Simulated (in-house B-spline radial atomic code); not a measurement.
Orbital energies and mean radii along the 23-electron series, configuration [Ar] 3d5. The effective charge is n√(-2ε), a non-relativistic measure. Computed with a radial B-spline atomic code at the basis-set limit: Dirac-Hartree-Fock, average of the configuration, finite nuclei.

For ions that NIST doesn't list, the configuration is carried over from the isoelectronic series.

```
  ion    Z  energy of 3d5/2 (Eh)  mean radius of 3d5/2 (bohr)  energy of 3d3/2 (Eh)  mean radius of 3d3/2 (bohr)  effective charge of 3d5/2
Sg83+  106               -431.23                       0.1112               -445.79                      0.10579                     88.103
Bh84+  107               -441.17                      0.10998               -456.36                      0.10452                     89.113
Hs85+  108                     ?                            ?                     ?                            ?                          ?
Mt86+  109               -461.39                      0.10761               -477.93                      0.10205                     91.131
Ds87+  110               -471.67                      0.10646               -488.92                      0.10085                     92.141
Rg88+  111                     ?                            ?                     ?                            ?                          ?
Cn89+  112               -492.57                      0.10423               -511.31                     0.098518                     94.161
Fl91+  114               -513.93                       0.1021               -534.25                     0.096275                     96.181
Mc92+  115               -524.78                      0.10106               -545.93                     0.095184                     97.191
Lv93+  116                     ?                            ?                     ?                            ?                          ?
Ts94+  117               -546.84                     0.099039               -569.72                     0.093063                     99.212
Og95+  118               -558.03                     0.098058               -581.83                      0.09203                     100.22
```

Task: Fill in the row of Hs85+.

Result: energy of 3d5/2 (Eh): -451.22; mean radius of 3d5/2 (bohr): 0.10878; energy of 3d3/2 (Eh): -467.08; mean radius of 3d3/2 (bohr): 0.10327; effective charge of 3d5/2: 90.122.

Task: Fill in the row of Rg88+.

Result: energy of 3d5/2 (Eh): -482.06; mean radius of 3d5/2 (bohr): 0.10534; energy of 3d3/2 (Eh): -500.04; mean radius of 3d3/2 (bohr): 0.099671; effective charge of 3d5/2: 93.151.

Task: Fill in the row of Lv93+.

Result: energy of 3d5/2 (Eh): -535.75; mean radius of 3d5/2 (bohr): 0.10004; energy of 3d3/2 (Eh): -557.76; mean radius of 3d3/2 (bohr): 0.094114; effective charge of 3d5/2: 98.202.

Task: How does the screening of 3d5/2 change?

Result: Z less the effective charge goes from 17.90 at Z = 106 to 17.78 at Z = 118.

Timing: 12 timed runs behind this needed 0.34 to 0.89 s of wall time each (median 0.52 s), on one thread (processor not recorded).
